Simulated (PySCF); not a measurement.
## Polarisability and C₆ of Rn²⁺ (radon, charge +2)

[Xe] 4f14 5d10 6s2 6p4, high-spin 3P determinant. Computed with PySCF 2.14 in aug-cc-pwCVTZ-DK3, with the spin-free X2C one-electron Hamiltonian (Gaussian nucleus). Coupled (time-dependent) response in atomic units; α is the mean over directions.

```
method  mean α (bohr³)         α xx, yy, zz  C₆ (like pair)  S(−4)
  PBE0           15.29  14.95, 15.98, 14.95           131.1  35.48
```

S(−4) is the Cauchy moment in α(ω) = α(0) + S(−4) ω² + …

Spin-orbit coupling is absent.

α(iu) at PBE0:

```tsv
u (hartree)	α(iu) (bohr³)
0	15.29
0.0500	15.21
0.100	14.95
0.200	14.02
0.300	12.73
0.500	10.000
0.750	7.290
1.00	5.484
1.50	3.475
2.00	2.457
3.00	1.459
5.00	0.6978
```

A single London oscillator, α(iu) = α/(1 + u²/ω²), gives C₆ = (3/4) ω α². Matching the computed C₆ needs ω = 4 × 131.1 / (3 × 15.29²) = 0.748 hartree.

For an ion, C₆ is the dispersion term alone; charge-induced terms of lower order in 1/R come first.

The components differ because the open shell of this determinant is not spherical; for a pure term their mean is the scalar polarisability.

Spin-orbit coupling is strong in this species (close to jj coupling), so the high-spin LS determinant is a model state, not a physical level.
